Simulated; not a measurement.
Born–Oppenheimer molecular dynamics of AlF2H5O3 (11 atoms, charge 0, multiplicity 1). It starts from a rough guess of a transition structure, not a stationary point.

Level of theory: UKS PBE-D4/STO-3G.

```yaml
ensemble: NVE (velocity Verlet)
time_step: 0.5 fs
steps_asked: 150
starting_velocities_drawn_for: 100 K
seed: 746678
```

Frames 5 fs apart, positions in Å, forces in eV/Å.

Velocities at 0.0 fs (Å/ps):

```
Al 1.37 0.60 0.16
F 1.10 -1.35 -1.91
O -0.47 -1.72 -2.30
O -2.09 1.01 3.69
H -14.61 -0.84 8.45
O -1.52 2.64 -0.80
H -7.28 10.21 2.44
F 2.69 -1.67 0.25
H -15.79 -6.06 15.46
H 5.51 3.62 -10.10
H -11.10 3.32 1.33
```

```xyz
11
Properties=species:S:1:pos:R:3:forces:R:3 time_fs=0.0 energy_less_start_eV=0.000 T=100
Al -0.616 0.583 -0.407 4.05 -3.02 1.44
F 1.237 -0.098 -1.158 -2.09 0.63 1.37
O -1.753 -0.356 -1.120 2.80 0.12 3.24
O -0.499 2.196 -0.174 -2.92 -2.61 -1.85
H 1.028 -0.954 1.214 -1.03 0.16 -0.40
O -0.154 -0.529 1.408 3.48 5.27 -2.60
H 1.847 -0.712 -0.330 -1.05 0.33 0.33
F 2.081 -1.252 0.713 -0.68 0.50 -0.26
H -2.421 -0.530 -1.764 -2.27 0.19 -2.55
H -0.041 2.954 0.152 2.20 2.17 1.45
H -0.709 -1.303 1.467 -2.49 -3.74 -0.17
11
Properties=species:S:1:pos:R:3:forces:R:3 time_fs=5.0 energy_less_start_eV=-0.504 T=530
Al -0.591 0.573 -0.401 3.76 -2.87 0.65
F 1.227 -0.099 -1.159 -2.71 0.97 1.43
O -1.747 -0.368 -1.120 -1.20 -1.20 -0.55
O -0.523 2.198 -0.162 -0.18 2.57 0.25
H 0.924 -0.966 1.191 0.90 -0.31 -0.33
O -0.153 -0.497 1.388 -2.03 -1.15 -1.77
H 1.738 -0.662 -0.258 0.36 -0.38 0.12
F 2.086 -1.255 0.712 -2.15 1.00 -0.16
H -2.560 -0.476 -1.785 1.96 1.30 1.38
H 0.105 2.984 0.168 -0.70 -2.48 -0.53
H -0.821 -1.400 1.431 1.98 2.55 -0.48
11
Properties=species:S:1:pos:R:3:forces:R:3 time_fs=10.0 energy_less_start_eV=-2.074 T=1875
Al -0.534 0.537 -0.389 2.76 -1.87 0.55
F 1.185 -0.090 -1.141 -2.21 0.61 1.83
O -1.741 -0.395 -1.113 0.80 -1.37 0.89
O -0.562 2.222 -0.154 -1.24 0.41 -0.38
H 0.942 -1.007 1.121 -0.20 0.58 0.72
O -0.162 -0.462 1.338 2.84 2.89 -2.11
H 1.681 -0.662 -0.205 0.63 0.12 -1.16
F 2.067 -1.248 0.711 -1.73 0.51 -0.03
H -2.508 -0.137 -1.702 -0.16 1.17 -0.27
H 0.291 2.667 0.161 0.77 -0.38 0.20
H -0.732 -1.246 1.297 -2.25 -2.66 -0.23
11
Properties=species:S:1:pos:R:3:forces:R:3 time_fs=15.0 energy_less_start_eV=-2.733 T=2442
Al -0.453 0.486 -0.372 0.07 0.04 0.20
F 1.116 -0.072 -1.103 -0.38 0.37 0.28
O -1.732 -0.434 -1.101 -1.58 1.75 -1.27
O -0.607 2.250 -0.148 3.17 -1.48 0.49
H 0.958 -0.944 1.165 -0.08 0.31 -0.31
O -0.152 -0.410 1.258 -1.23 -2.29 -0.80
H 1.758 -0.673 -0.324 -0.18 -0.42 1.07
F 2.026 -1.232 0.707 -0.76 0.65 -0.84
H -2.365 0.341 -1.583 1.65 -1.89 1.30
H 0.476 2.261 0.151 -2.38 0.82 -0.50
H -0.828 -1.276 1.132 1.69 2.15 0.38
11
Properties=species:S:1:pos:R:3:forces:R:3 time_fs=20.0 energy_less_start_eV=-1.488 T=1371
Al -0.373 0.434 -0.354 -4.16 1.79 -1.40
F 1.044 -0.051 -1.061 3.05 -0.86 -0.86
O -1.738 -0.457 -1.101 1.82 1.43 0.95
O -0.619 2.259 -0.138 -0.44 -3.41 -0.80
H 0.935 -0.812 1.164 -0.16 -0.51 -0.28
O -0.144 -0.373 1.169 1.15 0.45 2.30
H 1.786 -0.740 -0.280 -0.96 0.65 -0.39
F 1.976 -1.210 0.695 0.38 -0.10 0.29
H -1.964 0.550 -1.250 -2.24 -0.15 -1.16
H 0.351 2.031 0.089 2.42 2.29 1.04
H -0.778 -1.121 1.017 -0.84 -1.58 0.30
11
Properties=species:S:1:pos:R:3:forces:R:3 time_fs=25.0 energy_less_start_eV=-1.137 T=1071
Al -0.330 0.401 -0.348 -7.28 5.36 -2.17
F 1.010 -0.040 -1.031 5.50 -1.35 -3.21
O -1.722 -0.452 -1.089 1.26 2.84 0.79
O -0.621 2.218 -0.136 3.75 -2.43 0.44
H 0.913 -0.798 1.115 0.44 -0.72 0.58
O -0.129 -0.341 1.114 -1.71 -3.31 4.52
H 1.636 -0.701 -0.278 0.69 -0.24 0.04
F 1.929 -1.188 0.684 0.64 -0.21 -0.21
H -2.001 0.598 -1.137 -1.64 -1.68 -0.81
H 0.474 2.296 0.177 -2.70 0.58 -0.64
H -0.799 -1.157 0.983 1.05 1.17 0.68
11
Properties=species:S:1:pos:R:3:forces:R:3 time_fs=30.0 energy_less_start_eV=-2.283 T=2053
Al -0.346 0.412 -0.359 -4.40 5.42 -1.16
F 1.041 -0.045 -1.038 3.48 -0.73 -2.88
O -1.687 -0.412 -1.066 -0.97 0.55 -0.33
O -0.582 2.140 -0.131 -1.24 -1.08 -0.73
H 0.931 -0.904 1.176 -0.78 0.85 -0.04
O -0.126 -0.342 1.124 -0.55 -2.91 4.06
H 1.608 -0.689 -0.286 0.45 -0.05 0.08
F 1.893 -1.171 0.672 2.12 -1.40 0.35
H -2.421 0.338 -1.207 0.93 -0.77 0.20
H 0.186 2.726 0.179 0.98 -0.43 0.17
H -0.764 -1.155 1.088 -0.01 0.53 0.28
11
Properties=species:S:1:pos:R:3:forces:R:3 time_fs=35.0 energy_less_start_eV=-2.152 T=1940
Al -0.400 0.469 -0.381 0.68 0.52 0.03
F 1.113 -0.058 -1.081 -0.43 0.58 -1.19
O -1.667 -0.366 -1.048 -1.32 -1.61 -0.86
O -0.547 2.057 -0.131 -0.49 3.07 0.30
H 0.857 -0.871 1.219 1.30 -0.26 -0.92
O -0.129 -0.376 1.192 -2.05 0.27 1.29
H 1.682 -0.688 -0.285 -0.31 0.26 -0.12
F 1.881 -1.170 0.666 1.64 -1.42 1.43
H -2.635 -0.066 -1.240 1.21 0.60 0.45
H -0.079 2.943 0.145 -0.10 -1.99 -0.43
H -0.802 -1.142 1.240 -0.14 -0.01 0.02
11
Properties=species:S:1:pos:R:3:forces:R:3 time_fs=40.0 energy_less_start_eV=-1.178 T=1106
Al -0.452 0.527 -0.403 2.12 -6.35 0.73
F 1.183 -0.065 -1.140 -2.04 1.19 -0.06
O -1.659 -0.338 -1.042 -1.36 -1.89 -1.28
O -0.523 2.006 -0.130 -0.61 5.52 0.77
H 0.931 -0.858 1.106 -1.61 -0.37 0.88
O -0.153 -0.407 1.280 -1.97 0.35 -0.71
H 1.701 -0.640 -0.308 0.01 -0.27 0.17
F 1.892 -1.187 0.675 2.09 -0.70 -0.33
H -2.671 -0.388 -1.186 1.12 0.87 0.42
H -0.287 2.936 0.072 0.39 0.37 0.05
H -0.910 -1.164 1.409 1.85 1.28 -0.64
11
Properties=species:S:1:pos:R:3:forces:R:3 time_fs=45.0 energy_less_start_eV=-0.921 T=884
Al -0.484 0.536 -0.418 3.50 -4.88 1.09
F 1.228 -0.057 -1.199 -2.70 0.97 1.29
O -1.661 -0.340 -1.053 1.40 -1.39 -1.45
O -0.510 2.032 -0.119 -0.51 2.55 0.54
H 0.794 -0.943 1.122 0.89 -0.16 0.17
O -0.194 -0.418 1.357 1.44 3.13 -1.92
H 1.717 -0.647 -0.288 -0.01 -0.14 -0.03
F 1.923 -1.211 0.683 -0.59 0.09 -0.06
H -2.612 -0.487 -1.064 -2.15 0.26 0.33
H -0.381 2.976 0.013 0.45 1.50 0.12
H -0.850 -1.137 1.473 -1.71 -1.93 -0.06
11
Properties=species:S:1:pos:R:3:forces:R:3 time_fs=50.0 energy_less_start_eV=-0.852 T=829
Al -0.485 0.505 -0.424 4.16 0.97 2.17
F 1.239 -0.037 -1.242 -2.48 0.27 2.27
O -1.667 -0.368 -1.088 -3.70 -2.36 -1.62
O -0.502 2.108 -0.098 -0.22 1.04 0.34
H 0.784 -1.034 1.194 0.55 1.10 -0.30
O -0.229 -0.402 1.409 -0.91 -2.53 -1.49
H 1.724 -0.678 -0.288 -0.26 0.24 -0.34
F 1.950 -1.235 0.689 -1.32 0.19 -0.09
H -2.698 -0.465 -0.842 2.42 0.80 0.00
H -0.403 3.142 -0.065 0.13 -2.32 -0.44
H -0.924 -1.281 1.468 1.64 2.59 -0.50
11
Properties=species:S:1:pos:R:3:forces:R:3 time_fs=55.0 energy_less_start_eV=-1.352 T=1258
Al -0.451 0.478 -0.411 2.33 2.54 1.57
F 1.219 -0.014 -1.258 -1.81 -0.16 2.31
O -1.704 -0.426 -1.147 0.67 -0.61 -1.03
O -0.501 2.180 -0.072 -0.94 -5.58 1.03
H 0.895 -0.911 1.211 -0.62 0.11 -0.01
O -0.261 -0.400 1.435 4.17 3.73 -2.33
H 1.687 -0.671 -0.343 0.22 -0.16 0.31
F 1.961 -1.256 0.694 -1.74 1.27 -0.91
H -2.523 -0.293 -0.574 -0.83 0.32 0.69
H -0.356 3.118 -0.234 0.82 1.76 -1.25
H -0.866 -1.149 1.379 -2.27 -3.23 -0.38
```

Of the whole run (75 fs, mean temperature of the second half 1258 K): The conserved energy stayed within 1.3 meV per atom of its start (net change -0.52 meV per atom), so the integration is sound. The system heated up, since it started high on the potential surface and ran downhill. A run of 0.075 ps of so small a system gives no equilibrium averages. The orbitals stay closed-shell, which can raise the energy where a bond breaks towards radicals; this wasn't checked here. Limits of this set-up: minimal basis.

The run took 7.5 min on 1 thread of Arm Neoverse V2, on a shared host, peak memory 0.12 GiB.
